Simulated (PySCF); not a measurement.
**InH2(NH2) (SMILES [H][In]([H])[NH2]): shieldings with and without spin–orbit coupling**

Geometry:
```
atom   x (Å)   y (Å)   z (Å)
 In1   0.503   0.803   0.002
  H2   2.171   0.651   0.396
  H3  -0.412   2.212  -0.370
  N4  -0.538  -0.925  -0.021
  H5  -1.524  -1.000  -0.244
  H6  -0.138  -1.837   0.166
```

Level of theory for the GIAO shieldings: PBE0/pcJ-1 (dyall-v2z on In), gas phase, Gaussian nuclear model, PBE0-D3(BJ)/def2-SVP geometry (PySCF 2.14 with density-fitted X2C routines).

Equivalent atoms are averaged.

Isotropic shieldings, without relativity:
| atoms | σ (ppm) |
| --- | --- |
| In1 | 2768 |
| N4 | 204.1 |
| H2/H3 | 26.32 |
| H5/H6 | 29.17 |

Question: Give the shieldings of the two-component calculation and the changes.

Answer: 
```
atoms  place against the nearest atom past Zn  scalar change  spin change  σ, full (ppm)
  In1                                  itself            -35         +810           3543
   N4                                  bonded           -6.9         -6.5          190.7
H2/H3                                  bonded          -0.58        -3.67          22.08
H5/H6                            2 bonds away          -0.25        -0.36          28.56
```

Scalar change: spin-free X2C less non-relativistic. Spin change: spin–orbit X2C less spin-free X2C; at a heavy nucleus it also holds the spin-dependent field terms, which shield all compounds of the element alike (a few ppm at F already). Among H and C the largest spin change is at H2/H3 (bonded): deshielded by 3.67 ppm, so its chemical shift rises against a spin-free estimate.

Question: How much does spin–orbit coupling lower the total energy, and what happens to the HOMO–LUMO gap?

Answer: With screened-nuclear spin–orbit coupling the energy falls by 19.9 eV, nearly all of it in the cores of the heavy atoms; the gap stays at 5.83 eV.

Timing: 3 timed runs behind this (PBE0/pcJ-1 In:dyall-v2z NMR shielding; inputs of 6 atoms) took 14 to 50 s of wall time each, on one thread of Arm Neoverse V1. The hosts were shared with other jobs, which can slow a run.
